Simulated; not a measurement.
Species: K2+. Configuration: [Ne] 3s2 3p5. All-electron calculation, Dirac Kohn-Sham, BLYP, spin-unpolarised, spherical densities, point nucleus; open shells are shared between the two j in proportion to 2j + 1. Program: a radial shooting solver on a logarithmic mesh with Libxc functionals.

Radial electron density D(r) = 4 pi r^2 rho(r):

r (bohr),D(r) (e/bohr)
0.003761,0.7414
0.004781,1.147
0.006078,1.757
0.007665,2.618
0.009744,3.892
0.01239,5.662
0.01562,7.931
0.01986,10.87
0.02504,14.15
0.03184,17.64
0.04047,20.58
0.05104,22.14
0.06489,21.82
0.08183,19.75
0.104,17.05
0.1322,15.81
0.1668,17.32
0.212,20.76
0.2695,22.82
0.3399,20.57
0.4321,14.24
0.5449,8.041
0.6927,5.227
0.8806,5.764
1.111,6.339
1.412,5.011
1.795,2.664
2.263,0.9678
2.877,0.2139
3.629,0.02889
4.613,0.001759

D(r) has 3 maxima, at r = 0.0553, 0.272, 1.08 bohr, and minima at 0.131, 0.727 bohr, inside which lie 2.16, 10.36 electrons.

Cost: the run behind this needed 0.07 s of wall time on one thread (processor not recorded).
